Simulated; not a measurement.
CH₃Cl₃NNb⁻, that is Nb(NMe)Cl3 with one electron more. The state is a doublet with charge -1. Geometry PBE-D4/def2-SVPD; atoms count from 1.

```csv
atom,x (Å),y (Å),z (Å)
Nb1,-1.382,0.551,0.159
N2,0.149,-0.337,0.066
C3,1.468,-0.831,-0.096
H4,1.819,-0.718,-1.148
H5,2.191,-0.287,0.555
H6,1.540,-1.914,0.163
Cl7,-3.213,-0.811,0.948
Cl8,-1.647,1.707,-1.968
Cl9,-0.926,2.640,1.322
```

In the def2 sets Nb takes a core potential; there is no spin–orbit coupling.

(1) Estimate the Mulliken populations from the PBE0/def2-TZVPD orbitals of the program.

(2) Where does the spin sit?

(3) And the Mayer bond orders between heavy atoms (over 0.3)?

Answers

(1) 
| atom | charge (e) | spin (α − β) | d electrons |
| --- | --- | --- | --- |
| Nb1 | 1.52 | 1.11 | 3.08 |
| N2 | -0.66 | -0.12 | – |
| C3 | -0.62 | 0.01 | – |
| H4 | 0.20 | 0.00 | – |
| H5 | 0.20 | 0.00 | – |
| H6 | 0.17 | 0.00 | – |
| Cl7 | -0.65 | 0.00 | – |
| Cl8 | -0.58 | 0.01 | – |
| Cl9 | -0.58 | 0.01 | – |
Mulliken values depend strongly on the basis. With diffuse functions, as here, like atoms can get unlike values, and bond orders can come out too low or too high.

(2) Summed by element: Nb 1.11, N -0.12, C 0.01, H -0.01, Cl 0.01, of 1 unpaired in all. Largest on single atoms: Nb1 1.11, N2 -0.12, C3 0.01.

(3) Nb1–N2 1.67 (1.77 Å); Nb1–Cl7 0.58 (2.41 Å); Nb1–Cl8 0.70 (2.43 Å); Nb1–Cl9 0.70 (2.43 Å); N2–C3 0.78 (1.42 Å).
